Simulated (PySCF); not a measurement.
- GFN2-xTB structure
- shielding tensors at PBE0/pcSseg-1 (GIAO)
- run in PySCF 2.14.0 with density-fitted response routines
- relativity neglected, averaged over atoms made equivalent by symmetry, fast rotation or ring inversion, single conformer, in vacuum

δ = σ(ref) − σ, references computed at the same level: 1H (σref 31.72), 13C (σref 186.93) against TMS. Shifts are as computed. Against solution values, carbons near 30 ppm lie about +3 ppm off and those near 130 ppm about +5 ppm. Of 1211 compounds with measured shifts, 218 miss one by over three times the rms of a fit or turn the order of signals round; such compounds aren't used in these exercises. OH and NH positions are gas-phase values without hydrogen bonding to other molecules.

**Question.** Order these molecules by the shift of their most shielded carbon-bound hydrogen, lowest δ first.
A. O[C@@H]1C[C@@H]2C[C@H]1[C@@H]2F
B. C=CP(C)C(F)(F)C(F)(F)F
C. C#CC(=O)C(F)=C(F)F
D. C[C@H]1C[C@@H](CC#N)C1

**Answer.** A (0.74 ppm, hydrogen on an sp3 CH2 in a ring), D (1.11 ppm, hydrogen on a methyl carbon), B (1.62 ppm, hydrogen on a methyl carbon bonded to P), C (3.17 ppm, hydrogen on a terminal alkyne carbon).

**Question.** Order these molecules by the shift of their most deshielded carbon-bound hydrogen, lowest δ first.
A. CCC(=O)[SiH3]
B. C#CC(=O)C(F)=C(F)F
C. C=C(C)/C(=C/F)OC
D. O[C@@H]1C[C@@H]2C[C@H]1[C@@H]2F

**Answer.** A (2.45 ppm, hydrogen on an sp3 CH2 α to a carbonyl), B (3.17 ppm, hydrogen on a terminal alkyne carbon), D (4.79 ppm, hydrogen on an sp3 CH bonded to O), C (6.78 ppm, hydrogen on a β carbon of an enol-ether or enamine type C=C).

**Question.** How many 13C and 1H signals does each give (equivalence by symmetry and fast rotation, but not about amide C–N or C=N bonds)? `O[C@@H]1C[C@@H]2C[C@H]1[C@@H]2F`, `CCC(=O)[SiH3]`, `C[C@H]1C[C@@H](CC#N)C1`, `C[C@@]12CCC[C@]1(F)O2`, `C=C(C)/C(=C/F)OC`, `C=CP(C)C(F)(F)C(F)(F)F`, `C#CC(=O)C(F)=C(F)F`

**Answer.** O[C@@H]1C[C@@H]2C[C@H]1[C@@H]2F: 6 C, 9 H; CCC(=O)[SiH3]: 3 C, 3 H; C[C@H]1C[C@@H](CC#N)C1: 6 C, 6 H; C[C@@]12CCC[C@]1(F)O2: 6 C, 7 H; C=C(C)/C(=C/F)OC: 6 C, 5 H; C=CP(C)C(F)(F)C(F)(F)F: 5 C, 4 H; C#CC(=O)C(F)=C(F)F: 5 C, 1 H.

Cost: 7 timed runs behind this (PBE0/pcSseg-1 NMR shielding; inputs of 10 to 19 atoms) needed 14 s to 2.3 min of wall time each (median 40 s), on one thread of various Arm Neoverse and Intel Xeon processors (where recorded). Some hosts were shared with other jobs, which can slow a run.
